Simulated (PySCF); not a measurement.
Compound: C3H8BFO.
Geometry (PBE0-D3(BJ)/def2-SVP, Å), atoms numbered from 1 in this order:
```
atom  x, y, z in Å
B1     2.100    0.654   -0.379
O2     0.763    0.724   -0.466
C3    -0.105   -0.201    0.167
C4    -0.873   -0.984   -0.874
C5    -1.018    0.607    1.075
F6    -1.874   -0.237    1.732
H7     2.624   -0.230    0.269
H8     2.731    1.498   -0.970
H9     0.487   -0.891    0.795
H10   -0.196   -1.610   -1.472
H11   -1.610   -1.632   -0.381
H12   -1.403   -0.298   -1.552
H13   -0.420    1.165    1.815
H14   -1.603    1.327    0.477
```

Method used: core-valence-separated Tamm–Dancoff BHandHLYP/aug-pcX-1 (pcseg-1 on H) in PySCF, non-relativistic, gas phase, PBE0-D3(BJ)/def2-SVP geometry. The energies are unshifted.

(1) Give energies, oscillator strengths and core holes at the F K edge.

(2) Give energies, oscillator strengths and core holes at the O K edge.

(3) Give energies, oscillator strengths and core holes at the B K edge.

Results:

(1) 
```
E (eV)       f  core hole on  main final orbital
685.49  0.0260            F6              spread
686.67  0.0105            F6       LUMO+1 (51 %)
687.05  0.0008            F6         LUMO (77 %)
687.35  0.0015            F6       LUMO+2 (54 %)
687.58  0.0015            F6       LUMO+4 (51 %)
688.04  0.0060            F6              spread
688.34  0.0015            F6       LUMO+8 (58 %)
```

The first line with a tenth or more of the strongest one's intensity is at 685.49 eV (f = 0.026), with the hole on F6 (alkyl fluorine). It is also the strongest listed.

(2) 
```tsv
E (eV)	f	core hole on	main final orbital
531.51	0.0261	O2	LUMO (75 %)
534.44	0.0232	O2	spread
534.68	0.0043	O2	LUMO+1 (55 %)
535.25	0.0007	O2	LUMO+2 (82 %)
535.53	0.0001	O2	LUMO+3 (36 %)
535.65	0.0006	O2	LUMO+3 (38 %)
535.99	0.0068	O2	LUMO+5 (46 %)
```

The first line with a tenth or more of the strongest one's intensity is at 531.51 eV (f = 0.026), with the hole on O2 (boron-bound oxygen). It is also the strongest listed.

(3) 
```
E (eV)       f  core hole on  main final orbital
186.99  0.0835            B1         LUMO (62 %)
191.55  0.0120            B1       LUMO+3 (34 %)
191.95  0.0164            B1       LUMO+2 (62 %)
192.09  0.0044            B1       LUMO+3 (34 %)
192.34  0.0085            B1         LUMO (33 %)
192.64  0.0044            B1       LUMO+1 (51 %)
193.10  0.0043            B1       LUMO+6 (54 %)
```

The first line with a tenth or more of the strongest one's intensity is at 186.99 eV (f = 0.084), with the hole on B1 (three-coordinate boron). It is also the strongest listed.

Roots within 0.03 eV whose holes lie on the same, on equivalent or on shared atoms are summed into one line, and the highest roots are left out, as the search may have cut off their partners. Final orbitals are the ground state's empty Kohn–Sham orbitals.

What is the summed oscillator strength of the listed F K lines, and their intensity-weighted mean energy?

Σf = 0.048 over 7 lines from 685.49 to 688.34 eV; the weighted mean is 686.31 eV. The strongest line holds 54 % of the sum.

The ionisation thresholds weren't computed; near and above them a finite basis only mimics Rydberg series and continuum.

One conformer stands for the species.

Timing: the PySCF run behind this (14 atoms in its input) took 54 s (wall time) on one thread (processor not recorded).
